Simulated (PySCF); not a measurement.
Harmonic spectrum computed at PBE0 in the def2-SVPD basis family (core potentials from Rb on, PySCF, no spin–orbit coupling):

```
ω (cm⁻¹)  IR (km/mol, summed over degenerate members)  degeneracy
     102                                         17.8           1
     153                                          0.1           2
     476                                          292           2
     485                                          2.1           1
```

Task: Which molecule gave it? In each, all ligands are bound to the one heavy central atom.
A. TeS₃⁻ (doublet)
B. SbS₃⁻ (singlet)
C. TaS₃⁻ (singlet)
D. AtS₃⁻ (singlet)
E. TcS₃⁻ (singlet)

Result: C. It has C3v symmetry with Ta–S 2.223 Å (×3).

Timing: 5 timed runs behind this (inputs of 4 atoms) took 18 to 63 s of wall time each (median 34 s), on 2 to 4 threads of Arm Neoverse V2 (where recorded). Some hosts were shared with other jobs.
